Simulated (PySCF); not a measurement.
# MgAt: from constants to spectrum

UHF-CCSD(T) constants of MgAt, ²Σ⁺ (doublet), unpaired electrons σ ↑ (Mg cc-pVDZ, At cc-pVDZ-PP with ECP60; scalar-relativistic core potentials (PySCF 2.14); masses 23.9850 and 209.9871 u):

```
ωe            : 295.5 cm⁻¹
ωexe          : 0.969 cm⁻¹
Be            : 0.1083 cm⁻¹
αe            : 0.000496 cm⁻¹
De to Mg + At : 1.73 eV
```

Question: What force constant and bond length do these constants imply?

Answer: Reduced mass μred = 21.526 u; k = 5.8918×10⁻⁷·μred·ωe² (u, cm⁻¹, mdyn/Å) = 1.11 mdyn/Å; Re = √(16.8576/(μred·Be)) (u, cm⁻¹, Å) = 2.689 Å.

Question: Estimate the centrifugal constant D from the Kratzer relation and find the Dunham coefficient a1.

Answer: D = 4Be³/ωe² = 5.82e-08 cm⁻¹; a1 = −1 − αeωe/(6Be²) = -3.08.

Correlated steps freeze 5 core orbitals. Correlated levels converge slowly with the basis: in double zeta they bind strong bonds too weakly, by up to about 1 eV, and carry superposition errors of some tenths. These are scalar-relativistic numbers at best; spin–orbit coupling would shift them, the dissociation energy most. The state is the lowest determinant that a PBE0 search found; another state may lie lower at other levels.
